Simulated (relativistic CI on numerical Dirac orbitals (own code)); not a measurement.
# What each ingredient does to the levels of No3+

Base calculation: Dirac-Coulomb-Breit CI, KLI orbitals optimised for each configuration, model QED (radiative potential, 1s self-energy scaled to tabulated hydrogen-like ionisation energies), valence Slater integrals scaled by 0.85, P86 correlation energy added to each configuration.

Configurations in the expansion (outside the closed core [Xe] 4f14 5d10 6s2): 5f¹³6p⁶, 5f¹²6p⁶7s, 5f¹²6p⁶6d, 5f¹²6p⁶7p, 5f¹³6p⁵6d, 5f¹²6p⁶5g, 5f¹⁴6p⁵, 5f¹²6p⁶8s, 5f¹²6p⁶7d, 5f¹²6p⁶6f, 5f¹¹6p⁶6d7s, 5f¹³6p⁵6f, 5f¹²6p⁶8p, 5f¹¹6p⁶7s², 5f¹³6p⁵7s, 5f¹²6p⁶8d. Levels of other configurations are missing.

The lowest level and the first level of each name with at least 55 % of one term (blank where a level has no safe partner in the second run):

```tsv
Level	Base (cm⁻¹)	Shift (cm⁻¹)
5f¹³6p⁶ ²F°7/2	0.0	0.0
5f¹³6p⁶ ²F°5/2	18074.9	-5.8
5f¹²6p⁶6d ⁴F9/2	75979.5	-4472.4
5f¹²6p⁶6d ⁴G11/2	81408.9	-4549.0
5f¹²6p⁶6d ⁴K17/2	85926.9	-4452.1
5f¹²6p⁶7s ⁴H13/2	87320.9	-8686.0
5f¹²6p⁶6d ⁴I15/2	90603.4	-4450.5
5f¹²6p⁶6d ²D3/2	91035.0	-4465.1
5f¹²6p⁶6d ⁴K13/2	98201.9	
5f¹²6p⁶6d ⁴K15/2	104551.0	-4451.9
5f¹²6p⁶6d ⁴I13/2	108644.5	
5f¹²6p⁶6d ⁴D1/2	109012.3
```

Correlation outside the listed configurations is missing or only estimated: errors of thousands of cm⁻¹ between configurations and terms are usual at this charge. Rates and lifetimes follow the computed energies and can be off by large factors. The fine structure of a lone outer electron comes out too small, for d and f at times inverted, and misplaced configurations move strength between like terms.

(1) One thing was changed in a second run, which moved the levels as shown. Which?
A. Breit term removed
B. configuration mixing switched off
C. valence Slater integrals scaled by 0.75
D. no correlation estimate
E. QED terms removed

Answers

(1) D. No correlation estimate. A correlation estimate moves all levels of a configuration together before mixing; mixed levels move by a weighted share.

LS names give the leading component of a level, which can be under half, so a name can repeat, a term be missing and a line seem to break the LS rules.

Time and hardware: of two timed runs behind this, the shorter took 4.6 s of wall time and the longer 4.7 s, on one thread (processor not recorded).
